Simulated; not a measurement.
Program: an electronic-structure code.

input.yaml

```yaml
crystal:
  periodic: [false, false, false]
  atoms:
    - { symbol: Sn, position_ang: [-0.7821, 0.9051, -0.5085] }
    - { symbol: H, position_ang: [0.5505, -0.3304, 0.8207] }
    - { symbol: Cl, position_ang: [0.5377, -1.2608, -1.2506] }
    - { symbol: Cl, position_ang: [-3.0045, 0.2315, -1.2455] }
    - { symbol: Cl, position_ang: [-0.4664, -0.4578, 1.8192] }
    - { symbol: H, position_ang: [1.2488, -0.3521, 0.1175] }
    - { symbol: Cl, position_ang: [1.9159, 1.2644, 0.2471] }
basis:
  gaussian: { orbitals: def2-SVP }
hamiltonian:
  xc: pbe0
  dispersion: d4
neb:
  order_check: false
  images: 0
  f_tol: 0.05
  max_iterations: 8
  final_atoms:
    - { symbol: Sn, position_ang: [-0.7821, 0.9051, -0.5085] }
    - { symbol: H, position_ang: [0.5505, -0.3304, 0.8207] }
    - { symbol: Cl, position_ang: [0.5377, -1.2608, -1.2506] }
    - { symbol: Cl, position_ang: [-3.0045, 0.2315, -1.2455] }
    - { symbol: Cl, position_ang: [-0.4664, -0.4578, 1.8192] }
    - { symbol: H, position_ang: [1.2488, -0.3521, 0.1175] }
    - { symbol: Cl, position_ang: [1.9159, 1.2644, 0.2471] }
  initial_path:
    images:
      - { positions_ang: [[-0.7821, 0.9051, -0.5085], [0.5505, -0.3304, 0.8207], [0.5377, -1.2608, -1.2506], [-3.0045, 0.2315, -1.2455], [-0.4664, -0.4578, 1.8192], [1.2488, -0.3521, 0.1175], [1.9159, 1.2644, 0.2471]] }
      - { positions_ang: [[-0.7821, 0.9051, -0.5085], [0.5505, -0.3304, 0.8207], [0.5377, -1.2608, -1.2506], [-3.0045, 0.2315, -1.2455], [-0.4664, -0.4578, 1.8192], [1.2488, -0.3521, 0.1175], [1.9159, 1.2644, 0.2471]] }
      - { positions_ang: [[-0.7821, 0.9051, -0.5085], [0.5505, -0.3304, 0.8207], [0.5377, -1.2608, -1.2506], [-3.0045, 0.2315, -1.2455], [-0.4664, -0.4578, 1.8192], [1.2488, -0.3521, 0.1175], [1.9159, 1.2644, 0.2471]] }
      - { positions_ang: [[-0.7821, 0.9051, -0.5085], [0.5505, -0.3304, 0.8207], [0.5377, -1.2608, -1.2506], [-3.0045, 0.2315, -1.2455], [-0.4664, -0.4578, 1.8192], [1.2488, -0.3521, 0.1175], [1.9159, 1.2644, 0.2471]] }
      - { positions_ang: [[-0.7821, 0.9051, -0.5085], [0.5505, -0.3304, 0.8207], [0.5377, -1.2608, -1.2506], [-3.0045, 0.2315, -1.2455], [-0.4664, -0.4578, 1.8192], [1.2488, -0.3521, 0.1175], [1.9159, 1.2644, 0.2471]] }
      - { positions_ang: [[-0.7821, 0.9051, -0.5085], [0.5505, -0.3304, 0.8207], [0.5377, -1.2608, -1.2506], [-3.0045, 0.2315, -1.2455], [-0.4664, -0.4578, 1.8192], [1.2488, -0.3521, 0.1175], [1.9159, 1.2644, 0.2471]] }
      - { positions_ang: [[-0.7821, 0.9051, -0.5085], [0.5505, -0.3304, 0.8207], [0.5377, -1.2608, -1.2506], [-3.0045, 0.2315, -1.2455], [-0.4664, -0.4578, 1.8192], [1.2488, -0.3521, 0.1175], [1.9159, 1.2644, 0.2471]] }
```

Command:

```bash
$ dft run input.yaml --threads 2 --pin off --max-ram 3072MiB --backend cpu --events-out ev --progress --plain --runs-dir out
```

**Question.** Does this input run?

**Answer.** The input was rejected before any iteration.

```
Error: 3 input errors — fix all and re-run
  1. invalid value for `neb.images`: must be ≥ 1; got 0
  2. invalid value for `neb.initial_path`: its number of entries is 7 where neb.images is 0 — a listed band holds both endpoints and every movable image in path order, neb.images + 2 = 2 entries, and is never re-spaced: set neb.images to 5, or list 2 entries
  3. invalid value for `neb.final_atoms`: is identical to crystal.atoms — the two endpoints must differ for a path to exist
```

Cost: the PBE0-D4/def2-SVP path search behind this (7 atoms in its input) lasted 0.02 s of wall time on 2 threads of Intel Xeon Platinum 8488C (Sapphire Rapids). The host was shared, so the time is rough. The program was a development build.
